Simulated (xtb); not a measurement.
xtb input (GFN1-xTB):

```bash
xtb mol.xyz --gfn 1 --sp --chrg 0 --uhf 0
```
mol.xyz:
```
6

N      0.12844904     1.02940642    -0.63494246
H     -0.20449131     0.91429197    -1.58578061
H     -0.39642999     1.78628645    -0.21088064
H      1.10152442     1.31131656    -0.67789342
F     -0.15013623    -1.20321022     0.74214542
H     -0.04852034    -0.38884796     0.23984315
```

End of the output:

```
         :::::::::::::::::::::::::::::::::::::::::::::::::::::
         ::                     SUMMARY                     ::
         :::::::::::::::::::::::::::::::::::::::::::::::::::::
         :: total energy             -10.513141706466 Eh    ::
         :: gradient norm              0.014788859282 Eh/a0 ::
         :: HOMO-LUMO gap              7.818399348573 eV    ::
         ::.................................................::
         :: SCC energy               -10.579694529192 Eh    ::
         :: -> electrostatic           0.051006440656 Eh    ::
         :: repulsion energy           0.067235464651 Eh    ::
         :: dispersion energy         -0.000682641925 Eh    ::
         :: halogen bond corr.         0.000000000000 Eh    ::
         :: add. restraining           0.000000000000 Eh    ::
         :: total charge              -0.000000000000 e     ::
         :::::::::::::::::::::::::::::::::::::::::::::::::::::

           -------------------------------------------------
          |                Property Printout                |
           -------------------------------------------------

    * Orbital Energies and Occupations

         #    Occupation            Energy/Eh            Energy/eV
      -------------------------------------------------------------
         1        2.0000           -0.7867833             -21.4095
         2        2.0000           -0.7728098             -21.0292
         3        2.0000           -0.5778053             -15.7229
         4        2.0000           -0.5778053             -15.7229
         5        2.0000           -0.5368405             -14.6082
         6        2.0000           -0.4770390             -12.9809
         7        2.0000           -0.4770390             -12.9809
         8        2.0000           -0.4601641             -12.5217 (HOMO)
         9                         -0.1728432              -4.7033 (LUMO)
        10                         -0.0829204              -2.2564
        11                         -0.0829204              -2.2564
        12                         -0.0696193              -1.8944
        13                          0.2310020               6.2859
        14                          0.2310020               6.2859
        15                          0.2680230               7.2933
        16                          0.6528857              17.7659
Note: The following floating-point exceptions are signalling: IEEE_DENORMAL
normal termination of xtb
      -------------------------------------------------------------
                  HL-Gap            0.2873209 Eh            7.8184 eV
             Fermi-level           -0.3165036 Eh           -8.6125 eV

  Mulliken/CM5 charges         n(s)   n(p)   n(d)
     1N    -0.52075 -1.10303   1.456  4.065  0.000
     2H     0.21278  0.39481   0.787  0.000  0.000
     3H     0.21278  0.39481   0.787  0.000  0.000
     4H     0.21278  0.39481   0.787  0.000  0.000
     5F    -0.47056 -0.53144   1.840  5.630  0.000
     6H     0.35296  0.45003   0.647  0.000  0.000

Wiberg/Mayer (AO) data.
largest (>0.10) Wiberg bond orders for each atom

 ---------------------------------------------------------------------------
     #   Z sym  total        # sym  WBO       # sym  WBO       # sym  WBO
 ---------------------------------------------------------------------------
     1   7 N    3.085 --     4 H    0.954     3 H    0.954     2 H    0.954
                             6 H    0.168
     2   1 H    0.957 --     1 N    0.954
     3   1 H    0.957 --     1 N    0.954
     4   1 H    0.957 --     1 N    0.954
     5   9 F    0.783 --     6 H    0.730
     6   1 H    0.896 --     5 F    0.730     1 N    0.168
 ---------------------------------------------------------------------------

Topologies differ in total number of bonds
Writing topology from bond orders to xtbtopo.mol

 dipole moment from electron density (au)
     X       Y       Z
   0.2376   1.9042  -1.1745  total (Debye):    5.719

           -------------------------------------------------
          | TOTAL ENERGY              -10.513141706466 Eh   |
          | GRADIENT NORM               0.014788859282 Eh/α |
          | HOMO-LUMO GAP               7.818399348573 eV   |
           -------------------------------------------------

------------------------------------------------------------------------
------------------------------------------------------------------------
 total:
 SCF:
```
